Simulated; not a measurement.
A nudged elastic band was laid between two geometries of AlF2H3Si (7 atoms, charge 0, multiplicity 1).

These are results of RKS BLYP-D4/STO-3G, not measurements.

```
movable images  : 7
climbing image  : yes
spring          : 5.0 eV/Å²
optimiser       : quadratic models (default)
start path      : through a guess of the saddle point
force threshold : 0.05 eV/Å
iteration limit : 60
end points      : relaxed
```

First end point:

```xyz
7
Properties=species:S:1:pos:R:3
F -0.238 -1.495 1.617
Si 0.552 -0.660 0.399
F 1.031 -1.869 -0.652
Al -0.761 1.016 -0.580
H 1.803 -0.141 1.010
H -1.205 2.213 0.239
H -1.184 0.937 -2.034
```

Last end point:

```xyz
7
Properties=species:S:1:pos:R:3
F -0.847 -1.992 1.430
Si 0.085 -1.101 0.402
F 1.064 -2.330 -0.095
Al -0.064 1.218 -0.373
H 1.414 1.559 -0.356
H -0.964 1.783 0.706
H -0.688 0.862 -1.713
```

Question: Which bonds break or form, and what moves?

Answer: Bonds broken: Si2–H5. Bonds formed: Al4–H5.

Question: Give the energies along the band, and the barrier.

Answer: The run converged. The highest image is number 3 of 0 to 8, 74.7 kJ/mol above the first end and 84.7 kJ/mol above the last; the last end lies 10.0 kJ/mol below the first. A vibrational analysis at the climbing image gives one clearly imaginary mode, 484i cm⁻¹: a first-order saddle point. The orbitals stay closed-shell, which can raise the energy where a bond breaks towards radicals; this wasn't checked here. Limits of this set-up: minimal basis.

| image | path coordinate (Å) | energy (kJ/mol) | Si2–H5 (Å) | Al4–H5 (Å) |
| --- | --- | --- | --- | --- |
| 0 | 0.00 | 0.0 | 1.49 | 3.23 |
| 1 | 0.74 | -0.1 | 1.49 | 3.22 |
| 2 | 1.47 | 26.0 | 1.49 | 2.74 |
| 3 | 2.21 | 74.7 | 1.63 | 2.05 |
| 4 | 2.79 | 13.7 | 2.14 | 1.60 |
| 5 | 3.37 | -6.4 | 2.61 | 1.54 |
| 6 | 3.95 | -10.0 | 2.92 | 1.52 |
| 7 | 4.52 | -9.9 | 3.01 | 1.52 |
| 8 | 5.10 | -10.0 | 3.07 | 1.52 |

Question: What is the geometry of the highest image?

Answer: 
```xyz
7
Properties=species:S:1:pos:R:3
F 0.175 -1.437 1.894
Si 0.089 -0.948 0.303
F 0.959 -2.121 -0.501
Al -0.712 0.958 -0.509
H 1.086 0.343 0.259
H -1.203 1.958 0.509
H -0.394 1.246 -1.955
```

Question: What are the harmonic wavenumbers there?

Answer: 484i, 147, 270, 332, 444, 520, 561, 712, 850, 875, 900, 913, 1792, 2399, 2458 cm⁻¹.

The band took 20 iterations and of the order of 2.5 core-minutes.

Run time: 2.5 min on 1 thread of Arm Neoverse V2, with other jobs on the host, peak memory 0.09 GiB.
